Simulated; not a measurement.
Values are calculated unless marked as measured or tabulated.
Sg III, 104 electrons, occupied as [Rn] 5f14 6d3 7s1 (the NIST ground configuration). Level of theory: scalar-relativistic Kohn-Sham, HCTH/407, spin-polarised, spherical densities, finite nucleus; open shells are filled with parallel spins first (spin-orbit coupling, left out, can overturn this in heavy ions); Fermi nuclear charge, rms radius 5.97 fm (estimated from 0.836 A^(1/3) + 0.57 fm) (a radial shooting solver on a logarithmic mesh with Libxc functionals).

Unscreened Slater integrals over Kohn-Sham orbitals (eV). They are taken over the spin-up orbitals.

F0(6d,6d): 12.126
F2(6d,6d): 6.4789
F4(6d,6d): 4.3232
F0(6d,7s): 10.380
G2(6d,7s): 3.9665
F0(6d,5f): 15.159
F2(6d,5f): 4.4288
F4(6d,5f): 2.2029
G1(6d,5f): 1.8006
G3(6d,5f): 1.4961
G5(6d,5f): 1.1705
F0(6d,6p): 14.081
F2(6d,6p): 6.7430
G1(6d,6p): 7.4141
G3(6d,6p): 4.6510
F0(7s,7s): 9.4279
F0(7s,5f): 11.925
G3(7s,5f): 0.60807
F0(7s,6p): 11.327
G1(7s,6p): 1.3967
F0(5f,5f): 28.695
F2(5f,5f): 14.436
F4(5f,5f): 9.5302
F6(5f,5f): 7.0423
F0(5f,6p): 20.907
F2(5f,6p): 8.6166
G2(5f,6p): 4.7234
G4(5f,6p): 3.6281
F0(6p,6p): 17.946
F2(6p,6p): 9.8283

Derived for the open shells (J is the average intra-shell exchange parameter used in DFT+U). 6d: Racah B = F2/49 - 5 F4/441 = 0.08321 eV, C = 35 F4/441 = 0.3431 eV, C/B = 4.12, F4/F2 = 0.667, J = (F2 + F4)/14 = 0.7716 eV.

Cost: the calculation behind this needed 0.35 s on one thread (processor not recorded).
